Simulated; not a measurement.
Pa I, 91 electrons, occupied as [Rn] 5f2 6d1 7s2.

Method: scalar-relativistic Kohn-Sham, PBEsol, spin-unpolarised, spherical densities, finite nucleus; Fermi nuclear charge, rms radius 5.6995 fm; computed with a radial shooting solver on a logarithmic mesh with Libxc functionals.

Energy parts (eV):
| part | energy |
|---|---|
| total | -739711.87 |
| kinetic | 864886.48 |
| electron-nucleus | -1868245.10 |
| Hartree | 276050.72 |
| exchange-correlation | -12403.98 |

Orbitals (lengths in bohr, moments of r in powers of bohr; <r^-3> diverges for s and p1/2):
orbital,occ.,eigenvalue (eV),<r^4>,<r^-3>
1s,2,-112852.1,2.079e-07,-
2s,2,-21015.27,0.00002862,-
2p,6,-17538.96,0.00002574,45320
3s,2,-5285.562,0.001011,-
3p,6,-4317.207,0.001195,10940
3d,10,-3459.336,0.0009212,1229
4s,2,-1336.156,0.02059,-
4p,6,-1019.472,0.02844,2860
4d,10,-694.8836,0.03595,291.8
4f,14,-348.9640,0.04255,64.74
5s,2,-294.1906,0.3794,-
5p,6,-196.8713,0.6265,665.9
5d,10,-93.0948,1.325,54.74
5f,2,-2.3853,32.18,4.635
6s,2,-45.6521,9.302,-
6p,6,-22.4274,23.05,106.3
6d,1,-2.3921,344.2,3.436
7s,2,-4.1882,565.3,-
7p,0,-1.1447,3042,7.245

The highest occupied level is 5f at -2.385 eV. The electron density at the nucleus is 6.289e+06 e/bohr^3 (large components only). Summed over all electrons, <r^2> = 106.4 bohr^2, which gives a Langevin (diamagnetic) susceptibility term of -84.3 x 10^-6 cm^3/mol. The density falls to 0.001 e/bohr^3 at r = 5.42 bohr.

Time and hardware: the calculation behind this took 0.2 s (wall time) on one thread (processor not recorded).
